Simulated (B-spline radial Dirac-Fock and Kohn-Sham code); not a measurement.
The computed values come from a B-spline atomic structure program: Dirac-Fock orbitals of the configuration average with a finite nucleus.

**Question.** This computed X-ray form factor belongs to an atom or ion in its tabulated ground configuration. Which?

| sin θ/λ (Å⁻¹) | f₀ |
| --- | --- |
| 0.15 | 46.985 |
| 0.3 | 44.142 |
| 0.4 | 41.490 |
| 0.9 | 26.486 |
| 1.4 | 17.919 |
| 1.6 | 16.125 |
| 1.8 | 14.714 |
| 2.5 | 10.535 |
| 3.5 | 6.460 |

**Answer.** Lu²³⁺, with 48 electrons in [Kr] 4d10 4f2. f₀ tends to the number of electrons as s goes to zero, which the first rows give only roughly, and the rate of fall reflects the nuclear charge, 71.

**Question.** This computed X-ray form factor belongs to an atom or ion in its tabulated ground configuration. Which?

```csv
sin θ/λ (Å⁻¹),f₀
0.12,10.995
0.18,10.988
0.27,10.974
0.41,10.940
0.63,10.859
1.16,10.537
1.43,10.314
3.25,8.276
4.91,6.390
```

**Answer.** U⁸¹⁺, with 11 electrons in [Ne] 3s1. f₀ tends to the number of electrons as s goes to zero, which the first rows give only roughly, and the rate of fall reflects the nuclear charge, 92.
